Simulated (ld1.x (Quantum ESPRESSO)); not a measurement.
## Pseudopotential generation for Am: TM, LDA (PZ), scalar-relativistic.

- Element: americium
- Generator: ld1.x (Quantum ESPRESSO) 7.5
- Type: norm-conserving Troullier–Martins (Kleinman–Bylander form)
- Functional: LDA (PZ)
- Relativity: scalar-relativistic
- Frozen core: [Xe] 4f14 5d10 6s2
- Valence charge: 15
- Reference configuration: 5f7 6p6 6d0 7s2 7p0
- Partial waves: 7s (bound): rc 3.25 bohr; 6d (bound, empty): rc 2.40 bohr; 5f (bound): rc 0.95 bohr; 6p (bound): rc 2.35 bohr
- Local potential: the p channel
- Core correction: Bessel-smoothed model core inside 0.60 bohr

Task: Is a potential produced?

Result: No. ld1.x (Quantum ESPRESSO) 7.5 stopped with "run_pseudo: Errors in PS-KS equation": the pseudo-atom solver did not find the valence states with the expected number of nodes, which is the usual sign of a ghost state.

Cost: the calculation behind this lasted 0.8 s of wall time on one thread (processor not recorded).
